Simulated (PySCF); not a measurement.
Isomers of C6H7O3 (doublet state), one GFN2-xTB conformer each. Single-point energies are computed at B3LYP/pcH-1 (PySCF, gas phase, no added dispersion term), electronic only. GFN2-xTB treats the open shell by occupation alone, and not every SCF solution was tested for stability.

```tsv
SMILES	GFN2-xTB relative energy (kJ/mol)
O=CO[C]1CC[C@@H]2O[C@H]12	77.8
O=C[C]1CCCC(=O)O1	0.0
```

Conformers: `[O:1]=[CH:2][O:3][C:4]1[CH2:5][CH2:6][C@@H:7]2[O:8][C@H:9]12` (doublet state) with O1–C2–O3–C4 3°, C2–O3–C4–C5 -172°, O3–C4–C5–C6 155°, C4–C5–C6–C7 20°, C5–C6–C7–O8 51°, C6–C7–O8–C9 -99°; `[O:1]=[CH:2][C:3]1[CH2:4][CH2:5][CH2:6][C:7](=[O:8])[O:9]1` (doublet state) with O1–C2–C3–C4 1°, C2–C3–C4–C5 -155°, C3–C4–C5–C6 -52°, C4–C5–C6–C7 57°, C5–C6–C7–O8 149°.

What does B3LYP/pcH-1 give for the same structures?

| SMILES | B3LYP/pcH-1 E (Eh) | B3LYP/pcH-1 (kJ/mol) | GFN2-xTB (kJ/mol) | point group |
| --- | --- | --- | --- | --- |
| O=C[C]1CCCC(=O)O1 | -458.51719 | 0.0 | 0.0 | C1 |
| O=CO[C]1CC[C@@H]2O[C@H]12 | -458.44881 | 179.5 | 77.8 | C1 |

Both levels put the same isomer lowest. As drawn, the higher has a three-membered ring, which the lower lacks.

Timing: of two timed runs behind this (inputs of 16 atoms), the shorter took 1.7 min of wall time and the longer 2.4 min, on one thread of Arm Neoverse V1 (where recorded). Some hosts were shared with other jobs, which can slow a run.
